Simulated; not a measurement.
The numbers below are computed, except where a source is named.
Neutral darmstadtium, configuration [Rn] 5f14 6d9 7s1 (a chosen configuration; the ground configuration is not known).

Code: a radial shooting solver on a logarithmic mesh with Libxc functionals. Model: scalar-relativistic Kohn-Sham, PBE, spin-unpolarised, spherical densities, finite nucleus; Fermi nuclear charge, rms radius 6.05 fm (estimated from 0.836 A^(1/3) + 0.57 fm); hard spherical wall at 10 bohr.

Energy parts (eV):
total: -1215649.52
kinetic: 1583842.51
electron-nucleus: -3217587.81
Hartree: 436034.73
exchange-correlation: -17938.95

Orbitals (lengths in bohr, moments of r in powers of bohr):
| orbital | occ. | eigenvalue (eV) | <r^2> |
|---|---|---|---|
| 1s | 2 | -182918.4 | 0.0001500 |
| 2s | 2 | -36898.05 | 0.002185 |
| 2p | 6 | -28088.07 | 0.002232 |
| 3s | 2 | -9832.181 | 0.01419 |
| 3p | 6 | -7475.020 | 0.01680 |
| 3d | 10 | -5985.821 | 0.01431 |
| 4s | 2 | -2772.271 | 0.06346 |
| 4p | 6 | -2008.914 | 0.07953 |
| 4d | 10 | -1441.936 | 0.08579 |
| 4f | 14 | -907.4291 | 0.07802 |
| 5s | 2 | -699.5689 | 0.2469 |
| 5p | 6 | -447.2145 | 0.3294 |
| 5d | 10 | -242.9146 | 0.4264 |
| 6s | 2 | -118.0299 | 1.059 |
| 5f | 14 | -55.6966 | 0.6607 |
| 6p | 6 | -52.6766 | 1.697 |
| 7s | 1 | -7.9584 | 8.017 |
| 6d | 9 | -5.7004 | 4.491 |
| 7p | 0 | -0.6961 | 21.84 |
| 7d | 0 | 3.0403 | 39.70 |
| 6f | 0 | 5.0957 | 43.24 |

The highest occupied level is 6d at -5.700 eV. Summed over all electrons, <r^2> = 79.56 bohr^2, which gives a Langevin (diamagnetic) susceptibility term of -63 x 10^-6 cm^3/mol.

Run time: the calculation behind this took 0.19 s (wall time) on one thread of Arm Neoverse V2. The host was shared with other jobs.
